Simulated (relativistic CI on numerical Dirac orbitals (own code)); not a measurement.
Slater and spin-orbit integrals, Mt59+

Calculated at this level of theory: Dirac-Coulomb-Breit CI, separate exchange-only KLI orbitals for each configuration, model QED, unscaled Slater integrals (own radial code, finite nucleus).

Slater integrals F^k, G^k are unscaled and averaged over j, outside the closed core [Ar] 3d10; ζ comes from projecting the Hamiltonian with its Breit term on Σ l·s of the shell.

- 4s²4p⁶4d¹⁰4f⁴: F^2(4f,4f) = 456270, F^4(4f,4f) = 299970, F^6(4f,4f) = 220230, ζ(4f) = 87835 cm⁻¹; <r>(4f) = 0.2344, <r^2>(4f) = 0.06222 (bohr units).
- 4s²4p⁶4d¹⁰4f³5s: F^2(4f,4f) = 458580, F^4(4f,4f) = 301570, F^6(4f,4f) = 221430, ζ(4f) = 88886, G^3(4f,5s) = 62001 cm⁻¹; <r>(4f) = 0.2334, <r^2>(4f) = 0.06167, <r>(5s) = 0.4078, <r^2>(5s) = 0.1863 (bohr units).
- 4s²4p⁵4d¹⁰4f⁵: ζ(4p) = 3.8155e+06, F^2(4f,4f) = 455730, F^4(4f,4f) = 299590, F^6(4f,4f) = 219940, F^2(4p,4f) = 404400, G^2(4p,4f) = 314820, G^4(4p,4f) = 232260, ζ(4f) = 87165 cm⁻¹; <r>(4p) = 0.2494, <r^2>(4p) = 0.07105, <r>(4f) = 0.2347, <r^2>(4f) = 0.06235 (bohr units).

Averages of the first 10 configurations, taken without configuration mixing, which lowers the lowest level and can move excited configurations by several eV; other configurations of the list can lie among them:

```csv
Configuration,Parity,States,Average energy above the lowest level (eV)
4s²4p⁶4d¹⁰4f⁴,even,1001,99.2
4s²4p⁶4d¹⁰4f³5s,odd,728,753.9
4s²4p⁵4d¹⁰4f⁵,even,12012,1243.5
4s²4p⁶4d¹⁰4f²5s²,even,91,1428.0
4s4p⁶4d¹⁰4f⁵,odd,4004,1948.5
4s²4p⁶4d¹⁰4f²5s5p,odd,1092,1723.5
4s²4p⁶4d¹⁰4f³5d,odd,3640,1342.2
4s²4p⁶4d⁹4f³5s²,odd,3640,1898.3
4s²4p⁶4d¹⁰4f²5p²,even,1365,2029.1
4s²4p⁶4d¹⁰4f³6s,odd,728,1844.2
```

Cost: the run behind this took 1.5 s of wall time on one thread (processor not recorded).
